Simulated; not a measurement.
The numbers below are computed, except where a source is named.
Problem. The hassium ion Hs2+, [Rn] 5f14 6d5 7s1. Level of theory: non-relativistic Kohn-Sham, LDA (Slater exchange, Perdew-Wang correlation), spin-polarised, spherical densities, point nucleus (a radial shooting solver on a logarithmic mesh with Libxc functionals). Every spin shell is full or empty, so the densities are truly spherical. Functionals are evaluated on that one density, not self-consistently. Rank these orbital-free kinetic functionals by their error against the exact value of the orbitals, and give that value: Thomas-Fermi, von Weizsacker, TF + vW, TF + vW/9, TF + vW/5, LC94, APBEK, revAPBEK, Perdew 92, Thakkar, Pearson, LKT, PG1, DePristo-Kress, Ernzerhof.

Solution. Exact: 37537.5 hartree. From best to worst, with 100 (|E| - |E exact|)/|E exact| (equal figures are ties): LC94 +0.04, APBEK +0.05, revAPBEK +0.17, DePristo-Kress -0.20, Ernzerhof -0.45, Perdew 92 -0.62, TF + vW/9 -0.63, Pearson -0.75, Thakkar -0.85, TF + vW/5 +2.22, Thomas-Fermi -4.18, PG1 +11.05, LKT +14.22, TF + vW +27.79, von Weizsacker -68.03.

Cost: the run behind this took 0.69 s (wall time) on one thread (processor not recorded).
